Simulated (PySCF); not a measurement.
Structure problem from calculated spectra and properties.

Elements present: C, F, Ga, H and N. Monoisotopic mass: 184.9943 u.

| Item | Value |
| --- | --- |
| Triplet | lowest triplet excitation (Tamm–Dancoff): 7.40 eV [TDA PBE0/def2-SVPD] |
| Polarisability | 68.6 au [PBE0/def2-SVPD] |
| Rotational structure | rotational constants A, B, C: 1.841, 1.243, 1.242 GHz [PBE0-D3(BJ)/def2-SVP] |
| UV, first state | lowest singlet excitation: 7.80 eV (159 nm, f = 0.026) [TDDFT PBE0/def2-SVPD] |
| UV, strongest line | among the 15 lowest singlet transitions: S3/S4/S5 at 8.63 eV (144 nm, f = 0.212 summed over these states) [TDDFT PBE0/def2-SVPD] |
| 13C NMR | chemical shifts (computed TMS as zero) by class: 46.9 (3 C) ppm [GIAO B3LYP/pcSseg-1 (pcSseg-2 on Ga)] |
| XPS | C1s 292.6 (×3), N1s 407.2, F1s 690.8 (×3) eV [ΔSCF SCAN, pcX-2 on the ionised atom, pcseg-1 elsewhere, spin-free X2C] |
| Couplings | largest of the computed one-bond spin–spin couplings (means over like bonds): 13C–1H +133.8 (×9), 15N–13C -2.3 (×3) Hz [PBE/pcJ-1 (pcSseg-1 on Ga), spin–dipole term left out for some pairs] |
| 1H NMR | chemical shifts (computed TMS as zero) by class: 2.56 (9 H) ppm [GIAO B3LYP/pcSseg-1 (pcSseg-2 on Ga)] |

Gas-phase values; electronic properties from PySCF, density fitting. Levels stand in brackets. Isolated species at its PBE0-D3(BJ)/def2-SVP geometry, gas phase. Relativistic effects, spin–orbit coupling among them, are left out (core-ionisation runs apart) although an element past zinc is present. NMR classes are plain means over equivalent atoms (diastereotopic ones count apart unless rotation or inversion swaps them), as if these changed places fast.

Question: Which formula fits the mass and the elements?

Answer: C3H9F3GaN (calculated 184.9943). No other formula that holds each of these elements comes within 0.0003 u with a fitting electron parity and a possible valence count.

Question: Propose a structure and show how it fits.

Answer: 3 carbons fall into 1 class: carbon bonded to N and 3 H (46.9 ppm, 3 C). All hydrogens form one class (2.56 ppm): hydrogen on carbon. The couplings run between: +133.8 Hz, carbon bonded to N and 3 H and its hydrogen (with 8 like pairs); -2.3 Hz, nitrogen bonded to 3 C and Ga and carbon bonded to N and 3 H (with 2 like pairs). The core levels belong to: C1s 292.6 eV, carbon bonded to N and 3 H; N1s 407.2 eV, nitrogen bonded to 3 C and Ga; F1s 690.8 eV, fluorine bonded to Ga. No core level of Ga was computed. By its constants the optimised geometry is a nearly prolate symmetric top. Structure: Ga(NMe3)F3, `C[N](C)(C)->[Ga]([F])([F])[F]`. The assignments are read from this structure; whether some other isomer fits the data as well wasn't checked.

Cost: 5 timed runs behind this (inputs of 17 atoms) took 23 to 80 s of wall time each (median 55 s), on one thread of AMD EPYC 9R45. For example: B3LYP/pcSseg-1 Ga:pcSseg-2 NMR shielding, 26 s; PBE/pcJ-1 Ga:pcSseg-1 indirect spin-spin coupling, 55 s; TDDFT PBE0/def2-SVPD, 66 s; PBE0-D3(BJ)/def2-SVP geometry optimisation, 80 s. Each time covers all that its run computed. The hosts were shared, so the times are rough.
